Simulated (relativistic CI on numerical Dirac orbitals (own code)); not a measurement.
Energy levels of Cn LXXVI

Calculated at this level of theory: Dirac-Coulomb-Breit CI, orbitals from a KLI potential per configuration, model QED, unscaled Slater integrals (own radial code, finite nucleus).

Configurations in the expansion (outside the closed core [Ar] 3d10): 4s2 4p6 4d, 4s2 4p6 4f, 4s2 4p5 4d2, 4s2 4p5 4d 4f, 4s 4p6 4d2, 4s 4p6 4d 4f, 4s2 4p6 5s, 4s2 4p6 5p, 4p6 4d3, 4p5 4d4, 4p5 4d3 4f, 4s 4p6 4f2, 4s 4p5 4f3, 4p6 4f3. Double excitations out of closed p, d and f shells are left out; levels of such configurations are missing from the list, as are those of other unlisted configurations, and high levels can miss mixing partners.

The lowest level is 4s2 4p6 4d 2D_3/2, with 100 % of that term; Hund's rules for 4s2 4p6 4d give 2D with J = 3/2, in agreement.

```tsv
No.	Configuration	Term	J	E (Ry)	%	Next component (%)	Landé g	Lifetime (s)
1	4s2 4p6 4d	2D	3/2	0.0000	100		0.785	
2	4s2 4p6 4d	2D	5/2	12.0409	100		1.187	4.09e-08
3	4s2 4p5 4d2	4D°	3/2	22.0696	33	27 4F°	0.935	7.75e-11
4	4s2 4p5 4d2	4D°	1/2	22.4247	76	22 2P°	0.189	1.19e-11
5	4s2 4p5 4d2	4F°	5/2	22.5918	31	24 2D°	0.994	2.20e-11
6	4s2 4p5 4d2	2G°	7/2	22.6847	35	28 2F°	1.013	1.60e-07
7	4s2 4p5 4d2	2P°	3/2	23.9275	37	18 4P°	1.305	5.56e-11
8	4s2 4p5 4d2	4D°	5/2	33.6871	46	20 4P°	1.259	4.56e-10
9	4s2 4p5 4d2	4G°	9/2	34.0643	69	21 2G°	1.160	2.98e-08
10	4s2 4p5 4d2	4F°	7/2	34.2328	43	30 4D°	1.232	2.61e-11
11	4s2 4p5 4d2	4D°	3/2	34.5300	47	33 2D°	1.096	1.21e-11
12	4s2 4p5 4d2	4P°	5/2	34.5662	37	33 2F°	1.195	2.32e-11
13	4s2 4p5 4d2	2H°	11/2	34.6671	76	24 4G°	1.120	2.00e-05
14	4s2 4p5 4d2	2G°	7/2	34.7524	45	30 2F°	1.067	5.33e-10
15	4s2 4p5 4d2	2S°	1/2	35.0680	36	29 4P°	1.615	2.93e-09
16	4s2 4p5 4d2	2G°	7/2	35.4154	34	32 2F°	1.112	6.45e-11
17	4s2 4p5 4d2	4D°	5/2	35.4486	47	39 2D°	1.232	2.91e-11
18	4s2 4p5 4d2	4S°	3/2	35.6682	39	28 2D°	1.468	4.31e-11
19	4s2 4p5 4d2	2G°	9/2	35.7348	66	20 2H°	1.085	7.91e-07
20	4s2 4p5 4d2	2F°	5/2	36.0988	46	40 4s2 4p6 4f 2F°	0.880	1.09e-12
21	4s2 4p5 4d2	2D°	3/2	37.4910	48	23 4F°	0.865	1.80e-13
22	4s2 4p5 4d2	2P°	1/2	38.1128	74	20 4D°	0.619	1.59e-13
23	4s2 4p6 4f	2F°	5/2	40.2678	58	33 4s2 4p5 4d2 2F°	0.864	1.16e-13
24	4s2 4p6 4f	2F°	7/2	42.0701	93	3 4s2 4p5 4d2 4D°	1.141	2.04e-12
25	4s2 4p5 4d2	4G°	11/2	46.0399	76	24 2H°	1.217	2.20e-08
26	4s2 4p5 4d2	2D°	5/2	46.4629	53	18 4P°	1.203	3.44e-10
27	4s2 4p5 4d2	4F°	9/2	46.6886	52	41 2G°	1.202	2.03e-08
28	4s2 4p5 4d2	2F°	7/2	47.0258	49	41 4D°	1.234	2.15e-12
29	4s2 4p5 4d2	2P°	1/2	47.2536	60	26 2S°	1.086	9.35e-11
30	4s2 4p5 4d2	2P°	3/2	48.5554	54	23 2D°	1.281	8.22e-10
31	4s2 4p5 4d2	2F°	7/2	48.7006	46	28 4D°	1.162	2.99e-13
32	4s2 4p5 4d2	2P°	3/2	49.8872	58	17 2D°	1.264	1.79e-13
33	4s2 4p5 4d2	2D°	5/2	50.1603	59	15 2F°	1.160	1.33e-13
34	4s2 4p5 4d 4f	4G	5/2	58.9927	82	13 2F	0.624	6.95e-12
35	4s2 4p5 4d 4f	2I	11/2	59.9099	48	32 4I	0.960	2.19e-11
36	4s2 4p5 4d 4f	4H	7/2	60.0637	35	34 4G	0.868	3.92e-12
37	4s2 4p5 4d 4f	4F	3/2	60.3102	33	26 2D	0.864	5.90e-13
38	4s2 4p5 4d 4f	4D	1/2	60.3497	61	33 2P	0.324	6.00e-13
39	4s2 4p5 4d 4f	4H	9/2	60.4364	31	31 2H	0.911	1.95e-11
40	4s2 4p5 4d 4f	2D	5/2	60.4920	29	25 4F	1.011	6.54e-13
41	4s2 4p5 4d 4f	2F	7/2	60.7307	32	28 2G	1.016	6.95e-13
42	4s2 4p5 4d 4f	4F	3/2	61.1927	68	16 2D	0.582	2.94e-13
43	4s2 4p5 4d 4f	4F	5/2	61.2611	30	29 4G	0.894	2.85e-13
44	4s2 4p5 4d 4f	2H	9/2	61.6199	39	28 4H	0.987	2.65e-13
45	4s2 4p5 4d 4f	4G	7/2	61.7939	30	27 2G	0.948	2.57e-13
46	4s2 4p5 4d 4f	4P	1/2	62.0101	43	25 2S	1.747	4.48e-13
47	4s2 4p5 4d 4f	2D	5/2	62.4597	35	20 2F	1.108	3.66e-13
48	4s2 4p5 4d 4f	2P	3/2	62.6043	29	22 4D	1.219	3.79e-13
49	4s2 4p5 4d 4f	4D	7/2	63.9731	28	24 4F	1.158	9.23e-13
50	4s2 4p5 4d 4f	2H	11/2	64.2594	37	29 4G	1.134	9.50e-13
51	4s2 4p5 4d 4f	4F	9/2	64.4415	39	35 4G	1.190	9.10e-13
52	4s2 4p5 4d 4f	4I	13/2	64.7147	46	42 2I	1.097	1.28e-12
53	4s2 4p5 4d 4f	4D	7/2	64.7755	29	22 2F	1.161	8.85e-13
54	4s2 4p5 4d 4f	2F	5/2	64.7768	39	21 4D	1.055	8.77e-13
55	4s2 4p5 4d 4f	2G	9/2	64.9696	37	27 2H	1.073	9.85e-13
56	4s2 4p5 4d 4f	2F	5/2	65.2998	49	24 2D	0.974	9.80e-13
57	4s2 4p5 4d 4f	4G	9/2	65.3700	30	25 2H	1.071	1.12e-12
58	4s2 4p5 4d 4f	2D	3/2	65.4697	27	26 2P	1.223	8.87e-13
59	4s2 4p5 4d 4f	2G	7/2	65.4718	40	18 4D	1.043	9.59e-13
60	4s2 4p5 4d 4f	4H	11/2	65.6936	35	29 2H	1.065	1.23e-12
61	4s2 4p5 4d 4f	2G	7/2	65.7025	30	22 4D	1.094	9.58e-13
62	4s2 4p5 4d 4f	2D	3/2	65.7784	43	29 2P	1.056	9.31e-13
63	4s2 4p5 4d 4f	4P	5/2	65.9711	36	27 2D	1.315	8.17e-13
64	4s2 4p5 4d 4f	2P	1/2	66.0325	46	29 2S	1.148	9.71e-13
65	4s2 4p5 4d 4f	4F	5/2	72.2090	31	29 4D	1.147	4.34e-13
66	4s2 4p5 4d 4f	4F	7/2	72.3350	38	20 4G	1.114	4.14e-13
67	4s2 4p5 4d 4f	4P	3/2	72.3799	39	25 4D	1.459	4.66e-13
68	4s2 4p5 4d 4f	4H	11/2	72.4874	42	41 2H	1.098	3.95e-13
69	4s2 4p5 4d 4f	4G	9/2	72.6807	41	22 4F	1.143	4.04e-13
70	4s2 4p5 4d 4f	2F	5/2	72.8431	35	21 4D	1.058	4.39e-13
```

Energies count from the lowest computed level; ° marks odd parity; lifetimes are radiative, by E1, M1, E2, M2, E3 decay to levels of this space only.

The mean weight of the leading LS term, summed over parents, in these 70 levels is 47 %, and that of the leading jj configuration (from the same eigenvectors) 97 %, so jj coupling describes them better and the LS labels are nominal.

At this charge energies of transitions that change n are usually good to better than 1 %, and those within a shell (Δn = 0) to a few per cent.

LS names give the leading component of a level, which can be under half, so a name can repeat, a term be missing and a line seem to break the LS rules.

The run behind this took 2.4 s (wall time) on one thread of Arm Neoverse N1. The host was shared with other jobs, which can slow a run.
